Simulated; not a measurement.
Results of a calculation; reference values are marked as such.
Th5+, 85 electrons, occupied as [Hg] 6p5.

Level of theory: scalar-relativistic Kohn-Sham, PBE, spin-polarised, spherical densities, finite nucleus; open shells are filled with parallel spins first (spin-orbit coupling, left out, can overturn this in heavy ions); Fermi nuclear charge, rms radius 5.7848 fm (a radial shooting solver on a logarithmic mesh with Libxc functionals).

Energy parts (eV):
total: -719165.40
kinetic: 837358.08
electron-nucleus: -1808750.86
Hartree: 264520.74
exchange-correlation: -12293.35

Orbitals (lengths in bohr, moments of r in powers of bohr; <r^-3> diverges for s and p1/2; r(max) is where P^2 peaks; r(90%) holds 90 % of the orbital's charge):
orbital  occ.  eigenvalue (eV)  <r^-3>  r(90%)    r(max)      <r>
1s up       1        -109958.4       -  0.0261  0.008453  0.01410
1s down     1        -109958.4       -  0.0261  0.008453  0.01410
2s up       1        -20432.06       -  0.0924   0.04996  0.05924
2s down     1        -20432.04       -  0.0924   0.04996  0.05924
2p up       3        -17119.15   43280  0.0897   0.04243  0.05487
2p down     3        -17119.12   43280  0.0897   0.04243  0.05487
3s up       1        -5157.376       -   0.224    0.1412   0.1528
3s down     1        -5157.349       -   0.224    0.1412   0.1528
3p up       3        -4231.766   10410   0.234    0.1434   0.1565
3p down     3        -4231.736   10410   0.234    0.1434   0.1565
3d up       5        -3398.443    1179   0.220    0.1171   0.1422
3d down     5        -3398.414    1179   0.220    0.1171   0.1422
4s up       1        -1332.547       -   0.474    0.3150   0.3318
4s down     1        -1332.503       -   0.474    0.3150   0.3318
4p up       3        -1029.698    2702   0.515    0.3355   0.3564
4p down     3        -1029.651    2702   0.515    0.3355   0.3564
4d up       5        -714.6700   277.6   0.549    0.3390   0.3706
4d down     5        -714.6182   277.6   0.549    0.3390   0.3706
4f up       7        -377.4066   61.19   0.576    0.2962   0.3701
4f down     7        -377.3517   61.19   0.576    0.2962   0.3701
5s up       1        -330.4849       -   0.984    0.6598   0.6972
5s down     1        -330.3685       -   0.984    0.6598   0.6972
5p up       3        -238.0717   619.6    1.12    0.7322   0.7840
5p down     3        -237.9595   619.6    1.12    0.7323   0.7838
5d up       5        -138.1791   51.30    1.35    0.8330   0.9256
5d down     5        -137.9987   51.42    1.34    0.8329   0.9242
6s up       1         -91.5920       -    2.11     1.401    1.499
6s down     1         -90.7953       -    2.11     1.397    1.496
6p up       3         -67.5410   119.0    2.49     1.637    1.765
6p down     2         -66.6461   119.2    2.50     1.634    1.767

The highest occupied level is 6p down at -66.646 eV. The spin density at the nucleus is -10.60 e/bohr^3 (1s -1.41, 2s 0.46, 3s 0.51, 4s 0.29, 5s 1.04, 6s -11.48). The density falls to 0.001 e/bohr^3 at r = 3.36 bohr. The electron density at the nucleus is 5.728e+06 e/bohr^3 (large components only). Spin moment in Bohr magnetons: 1. Summed over all electrons, <r^2> = 42.70 bohr^2, which gives a Langevin (diamagnetic) susceptibility term of -33.8 x 10^-6 cm^3/mol.

The calculation behind this needed 0.4 s of wall time on one thread (processor not recorded).
